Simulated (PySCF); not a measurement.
AlH6NO, neutral, multiplicity 1.

```xyz
9

Al     0.6695    -0.2692     0.0000
H      1.4877    -0.1613     1.3659
H      1.4877    -0.1613    -1.3659
O     -0.7890    -1.2122     0.0000
H     -0.8222    -2.1676     0.0000
N     -0.3907     1.4818     0.0000
H     -0.9920     1.4948    -0.8193
H      0.1747     2.3249     0.0000
H     -0.9920     1.4948     0.8193
```
Charge 0, spin multiplicity 1.

Coordinates come from a B3LYP-D3(BJ)/def2-TZVP optimisation. A frequency run showed that this geometry is not a minimum.

The numbers are results of PySCF with PBE0/pcSseg-1, not measurements. Non-relativistic, no solvent.

Computed absolute GIAO shielding of each atom: isotropic value and principal components (ppm):
| atom | σ(iso) | σ11 | σ22 | σ33 | span |
|---|---|---|---|---|---|
| Al1 | 439.3 | 393.9 | 452.0 | 471.8 | 78.0 |
| H2 | 27.1 | 24.4 | 24.9 | 32.0 | 7.6 |
| H3 | 27.1 | 24.4 | 24.9 | 32.0 | 7.6 |
| O4 | 325.2 | 307.9 | 318.1 | 349.6 | 41.7 |
| H5 | 31.3 | 23.5 | 25.1 | 45.3 | 21.8 |
| N6 | 233.0 | 223.8 | 228.5 | 246.8 | 22.9 |
| H7 | 29.3 | 23.6 | 25.6 | 38.7 | 15.1 |
| H8 | 29.9 | 24.5 | 24.6 | 40.7 | 16.2 |
| H9 | 29.3 | 23.6 | 25.6 | 38.7 | 15.1 |
